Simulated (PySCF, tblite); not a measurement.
Compound: CH8FNSi2.
SMILES with atom numbers: `[CH3:1][SiH2:2][NH:3][SiH2:4][F:5]` (hydrogens: H6, H7, H8 on C1; H9, H10 on Si2; H11 on N3; H12, H13 on Si4)

Geometry (GFN2-xTB, Å), atoms numbered from 1 in this order:
```
atom  x, y, z in Å
C1    -1.6988    0.5627    0.4043
Si2   -0.8951   -0.7642   -0.6772
N3     0.8031   -0.7758   -0.3108
Si4    1.8296    0.4558    0.3144
F5     3.3005   -0.1992    0.2941
H6    -2.7686    0.6162    0.2266
H7    -1.5487    0.3548    1.4595
H8    -1.2795    1.5437    0.1999
H9    -1.3983   -2.1086   -0.3703
H10   -1.1107   -0.4544   -2.0995
H11    1.2931   -1.5985   -0.6260
H12    1.5511    0.7410    1.7134
H13    1.9179    1.6271   -0.5461
```

Theory: PBE0/def2-SVPD in PySCF (dipole) on a GFN2-xTB geometry, gas phase.

Take the most abundant isotopes and a rigid rotor. The values belong to one conformer with, in the numbering `[CH3:1][SiH2:2][NH:3][SiH2:4][F:5]`, C1–Si2–N3–Si4 -25°, Si2–N3–Si4–F5 -176°.

Task: What are A, B and C (GHz)?

Result: Ia = 68.89, Ib = 353.26, Ic = 404.19 u·Å²; 505379 MHz·u·Å²/I gives 7336, 1431 and 1250 MHz, that is A = 7.3361, B = 1.4306, C = 1.2504 GHz.

Task: What kind of rotor is it?

Result: A near-prolate asymmetric top. Ray's parameter κ = (2B − A − C)/(A − C) = -0.941; −1 is the prolate and +1 the oblate limit.

Task: Is it planar, by Δ = Ic − Ia − Ib?

Result: Not planar: Δ = Ic − Ia − Ib = -17.96 u·Å². For a rigid frame Δ = −2 Σ m c², so Σ m c² = 8.98 u·Å² lies off the ab plane: 7.70 from hydrogen and 1.28 from heavier atoms. The atom farthest from that plane is 1.49 Å away.

Task: Give the other two planar moments, Paa and Pbb, and the rms extents of the mass along the axes.

Result: Paa = Σ m a² = (Ib + Ic − Ia)/2 = 344.28 and Pbb = Σ m b² = (Ia + Ic − Ib)/2 = 59.91 u·Å². With the mass M = 109.02 u, the rms extents √(P/M) along a, b and c are 1.78, 0.74, 0.29 Å.

Task: List the rotational levels J(Ka,Kc) to J = 3 (cm⁻¹).

Result: Above 0(0,0):
J = 1: 1(0,1) 0.0894, 1(1,1) 0.2864, 1(1,0) 0.2924
J = 2: 2(0,2) 0.2681, 2(1,2) 0.4593, 2(1,1) 0.4773, 2(2,1) 1.0683, 2(2,0) 1.0684
J = 3: 3(0,3) 0.5359, 3(1,3) 0.7184, 3(1,2) 0.7545, 3(2,2) 1.3365, 3(2,1) 1.3372, 3(3,1) 2.3366, 3(3,0) 2.3366

Task: Which types of transition are allowed, and where do some lines up to J = 4 fall?

Result: The dipole components are |μa| = 1.69 D, |μb| = 0.52 D, |μc| = 0.06 D. The squared components, which scale the intensities, stand as 1.00 : 0.09 : 0.00 (a : b : c). Some lines, for components of 0.1 D or more:

```csv
type,branch,"J(Ka,Kc)",MHz,lower level (cm⁻¹)
a,Q,"2(1,1) ← 2(1,2)",541,0.459
a,Q,"3(1,2) ← 3(1,3)",1081,0.718
a,R,"2(1,2) ← 1(1,1)",5182,0.286
a,R,"2(0,2) ← 1(0,1)",5358,0.089
a,R,"2(1,1) ← 1(1,0)",5542,0.292
b,Q,"2(1,1) ← 2(0,2)",6270,0.268
b,Q,"4(1,3) ← 4(0,4)",6947,0.892
a,R,"3(1,2) ← 2(1,1)",8311,0.477
a,R,"4(3,1) ← 3(3,0)",10732,2.337
b,R,"4(1,4) ← 3(0,3)",15828,0.536
b,Q,"4(2,2) ← 4(1,3)",17154,1.124
b,Q,"3(2,2) ← 3(1,3)",18530,0.718
b,Q,"4(2,3) ← 4(1,4)",18896,1.064
b,Q,"4(3,2) ← 4(2,3)",29992,1.694
b,R,"3(3,0) ← 2(2,1)",38024,1.068
b,R,"4(3,1) ← 3(2,2)",40713,1.337
b,Q,"4(4,0) ← 4(3,1)",41962,2.695
b,Q,"4(4,1) ← 4(3,2)",41962,2.695
```

Task: Estimate the classical rotational partition function at 25 K, 50 K and 200 K.

Result: Point group C1, symmetry number σ = 1; q = (√π/σ)·√((kT/h)³/(ABC)), k/h = 20836.6 MHz/K: 5820 at 25 K, 16500 at 50 K, 132000 at 200 K.

Its GFN2-xTB frequencies are all real (lowest 30 cm⁻¹). No vibrational averaging or centrifugal distortion is included, and the geometry carries the error of its method. A rigid rotor knows nothing of internal rotation, which can split or shift real lines. Quadrupole hyperfine structure (14N) is left out.

On one thread, Arm Neoverse N1 (aarch64), no GPU, shared host with 64 logical CPUs at a one-minute load of 60, this took 38 s of wall time and 0.71 GiB of memory at its peak. This is the PBE0/def2-SVPD job that gave the dipole, with the excitations it also computed.
